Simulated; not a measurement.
Reactions of `[BH2][SnH]([OH])[OH]`.

Isolated molecules relaxed with PBE0-D4/def2-TZVP; ΔE leaves out vibrations. CCSD(T)/CBS adds triple-zeta CCSD(T) − MP2 to the extrapolated MP2 energy (def2 sets, frozen cores). DFT in def2-TZVPP. def2 core potentials past Kr. For Se, Sn outer-core shells are correlated without core-valence functions, which leaves a few kJ/mol of doubt a bond. Scalar relativity is left out up to krypton. One conformer a species, not always the lowest.

```json
{"reaction": "`[BH2][SnH]([OH])[OH]` + `OCS` → `BSCO` + `[OH][SnH2][OH]`", "PBE-D4 (kcal/mol)": "-32.9", "CCSD/CBS(def2) (kcal/mol)": "-28.3", "ωB97X-V (kcal/mol)": "-30.0", "CCSD(T)/CBS(def2) (kcal/mol)": "-29.5"}
{"reaction": "`[BH2][SnH]([OH])[OH]` + `C=CC[SiH3]` → `BC(=C)C[SiH3]` + `[OH][SnH2][OH]`", "PBE-D4 (kcal/mol)": "-9.0", "CCSD/CBS(def2) (kcal/mol)": "-7.2", "ωB97X-V (kcal/mol)": "-8.5", "CCSD(T)/CBS(def2) (kcal/mol)": "-7.9"}
{"reaction": "`[BH2][SnH]([OH])[OH]` + `CSC=N` → `BN=CSC` + `[OH][SnH2][OH]`", "PBE-D4 (kcal/mol)": "-35.4", "CCSD/CBS(def2) (kcal/mol)": "-29.3", "ωB97X-V (kcal/mol)": "-31.0", "CCSD(T)/CBS(def2) (kcal/mol)": "-30.2"}
{"reaction": "`[BH2][SnH]([OH])[OH]` + `COBF` → `BB(F)OC` + `[OH][SnH2][OH]`", "PBE-D4 (kcal/mol)": "3.2", "CCSD/CBS(def2) (kcal/mol)": "5.0", "ωB97X-V (kcal/mol)": "3.2", "CCSD(T)/CBS(def2) (kcal/mol)": "4.9"}
{"reaction": "`[BH2][SnH]([OH])[OH]` + `CCO` → `BOCC` + `[OH][SnH2][OH]`", "PBE-D4 (kcal/mol)": "-39.4", "CCSD/CBS(def2) (kcal/mol)": "-38.3", "ωB97X-V (kcal/mol)": "-39.7", "CCSD(T)/CBS(def2) (kcal/mol)": "-38.7"}
{"reaction": "`[BH2][SnH]([OH])[OH]` + `CC(O)[SeH]` → `B[Se]C(C)O` + `[OH][SnH2][OH]`", "PBE-D4 (kcal/mol)": "-32.2", "CCSD/CBS(def2) (kcal/mol)": "-28.2", "ωB97X-V (kcal/mol)": "-28.8", "CCSD(T)/CBS(def2) (kcal/mol)": "-29.5"}
```

Largest T1 diagnostic: 0.015, for `BN=CSC`.

Wall times of runs on species here (7 to 14 atoms): PBE0-D4/def2-TZVPP single point (14 runs), 1.1 to 3.8 s each; PBE-D4/def2-TZVPP single point (14 runs), 1.1 to 3.4 s each; wB97X-V/def2-TZVPP single point (14 runs), 3 to 11 s each; PBE0-D4/def2-TZVP relaxation (14 runs), 11 s to 4 min each; CCSD(T)/def2-TZVPP single point (14 runs), 12 s to 5.7 min each; PBE0-D4/def2-TZVP vibrational analysis (10 runs), 35 s to 3.2 min each. They ran on 2 to 4 threads of various Arm Neoverse and Intel Xeon processors (where recorded). Some hosts were shared, so the times are rough. The program was a development build.
